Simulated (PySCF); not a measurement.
Structure problem from calculated spectra and properties.

Formula: C6H4F2.

| Quantity | Value |
| --- | --- |
| Valence photoelectron | vertical ionisation energy: 9.40 eV [ΔSCF PBE0/def2-SVPD] |
| 13C NMR | chemical shifts (computed TMS as zero) by class: 171.3 (2 C), 136.2 (1 C), 115.7 (2 C), 108.6 (1 C) ppm [GIAO PBE0/pcSseg-1] |
| UV, strongest line | among the 10 lowest singlet transitions: S4 at 7.17 eV (173 nm, f = 0.563) [TDDFT PBE0/def2-SVPD] |
| 1H NMR | chemical shifts (computed TMS as zero) by class: 7.41 (1 H), 6.93 (2 H), 6.85 (1 H) ppm [GIAO PBE0/pcSseg-1] |
| Rotational structure | rotational constants A, B, C: 3.759, 1.763, 1.200 GHz [PBE0-D3(BJ)/def2-SVP] |
| Triplet | lowest triplet excitation (Tamm–Dancoff): 4.11 eV [TDA PBE0/def2-SVPD] |

The electronic properties come from PySCF, for the isolated species, density fitting. Levels stand in brackets. Isolated species at its PBE0-D3(BJ)/def2-SVP geometry, gas phase. NMR classes are plain means over equivalent atoms (diastereotopic ones count apart unless rotation or inversion swaps them), as if these changed places fast.

Task: What is the compound? Reason from the data.

Result: Numbering: `[F:1][c:2]1[cH:3][cH:4][cH:5][c:6]([F:7])[cH:8]1`. Its formula, C6H4F2, gives 4 degrees of unsaturation: 1 ring and 3 π bonds in the structure found (Kekulé form). 6 carbons fall into 4 classes; from least to most shielded: aromatic C–F carbon [C2/C6] (171.3 ppm, 2 C), aromatic CH carbon [C4] (136.2 ppm), aromatic CH carbon [C3/C5] (115.7 ppm, 2 C), aromatic CH carbon [C8] (108.6 ppm). Hydrogen classes from least to most shielded: 1 H on an aromatic CH carbon, C4 (7.41 ppm), 2 H on 2 aromatic CH carbons, C3/C5 (6.93 ppm), 1 H on an aromatic CH carbon, C8 (6.85 ppm). The first electron is taken from the HOMO, whose largest Löwdin shares are 0.21 on each of 2 atoms of one kind (aromatic CH carbon) and 0.15 on each of 2 atoms of one kind (aromatic C–F carbon). The optimised geometry has point group C2v and is an asymmetric top. Structure: `Fc1cccc(F)c1` (metadifluorobenzene). Computed isomers that give other values at the same levels: `Fc1ccccc1F` (13C chemical shifts (computed TMS as zero) by class: 158.5 (2 C), 129.1 (2 C), 122.9 (2 C) ppm); `Fc1ccc(F)cc1` (13C chemical shifts (computed TMS as zero) by class: 165.8 (2 C), 121.8 (4 C) ppm); `C#CC1=C[C@H]1C(F)F` (rotational constant A: 4.404 GHz; this holds for the one conformer computed). The assignments are read from this structure; whether some other isomer fits the data as well wasn't checked.

Wall times with 12 atoms in the input: PBE0/pcSseg-1 NMR shielding (3 runs), 12 to 15 s each; TDDFT PBE0/def2-SVPD, 78 s; PBE0-D3(BJ)/def2-SVP geometry optimisation (2 runs), 34 s to 3.3 min each. They ran on one thread of Arm Neoverse N1 (where recorded). Each time covers all that its run computed. Some hosts were shared with other jobs.
